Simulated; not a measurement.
Se, 34 electrons, occupied as [Ar] 3d10 4s2 4p4. Method: scalar-relativistic Kohn-Sham, r2SCAN, spin-polarised, spherical densities, finite nucleus; open shells are filled with parallel spins first; meta-GGA in the generalised Kohn-Sham scheme; Fermi nuclear charge, rms radius 4.14 fm; computed with a radial shooting solver on a logarithmic mesh with Libxc functionals.

Normalised radial functions P(r) = r R(r), r in bohr:

```
   r/bohr * 4s up, o 4s down (the largest magnitude, 0.813, reaches the edge; | marks zero, & curves that meet)
 0.001941                             |&
 0.002919                             |&
 0.004425                             | &
 0.006655                             |  &
  0.01001                             |   &
  0.01505                             |   *o
  0.02263                             |    &
  0.03403                             |   &
  0.05159                             |&
  0.07758                         &   |
   0.1167                     &       |
   0.1755                       &     |
   0.2638                             |   &
      0.4                             |            &
   0.6015                             |      &
   0.9045                &            |
     1.36  &                          |
    2.045      &                      |
    3.101                   &         |
    4.663                           & |
    7.012                             &
```

4s up: eigenvalue -18.770 eV, 3 radial nodes at r = 0.0566, 0.232, 0.700 bohr, <r> = 1.81 bohr, 90 % of the charge inside 2.71 bohr. 4s down: eigenvalue -16.690 eV, 3 radial nodes at r = 0.0566, 0.232, 0.699 bohr, <r> = 1.81 bohr, 90 % of the charge inside 2.73 bohr.

Time and hardware: the calculation behind this took 0.16 s (wall time) on one thread of Arm Neoverse V2. The host was shared with other jobs, which can slow a run.
